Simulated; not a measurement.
Results of a calculation; reference values are marked as such.
Pt I, 78 electrons, occupied as [Xe] 4f14 5d9 6s1. Level of theory: scalar-relativistic Kohn-Sham, Wu-Cohen GGA, spin-unpolarised, spherical densities, point nucleus (a radial shooting solver on a logarithmic mesh with Libxc functionals).

Local quantities along the radius. ELF = 1/(1 + alpha^2) is the electron localisation function; alpha = (tau - tau_W)/tau_unif compares the Pauli kinetic energy density with that of the uniform gas. tau is taken from the large components.

```
   r/bohr * ELF (the largest magnitude, 1, reaches the edge; | marks zero)
0.0006412 |                                                      *
 0.000869 |                                                      *
 0.001178 |                                                      *
 0.001609 |                                                      *
  0.00218 |                                                      *
 0.002955 |                                                      *
 0.004005 |                                                      *
 0.005428 |                                                      *
 0.007415 |                                                     *
  0.01005 |                                                   *
  0.01362 |                                            *
  0.01846 |                          *
  0.02502 |                 *
   0.0339 |                          *
  0.04632 |                                       *
  0.06277 |                                    *
  0.08508 |                    *
   0.1153 |                         *
   0.1563 |                                      *
   0.2135 |                         *
   0.2893 |                  *
   0.3921 |                                     *
   0.5314 |                                *
   0.7202 |                 *
   0.9839 |                              *
    1.333 |                                *
    1.807 |                     *
    2.449 |              *
    3.319 |         *
    4.535 |   *
    6.146 |*
    8.329 *
```

On this mesh the ELF has minima near r = 0.025, 0.099, 0.25, 0.72 bohr, which separate the shells, and maxima near 0.054 (0.74), 0.16 (0.72), 0.46 (0.70), 1.1 (0.63).

The run behind this took 0.23 s (wall time) on one thread (processor not recorded).
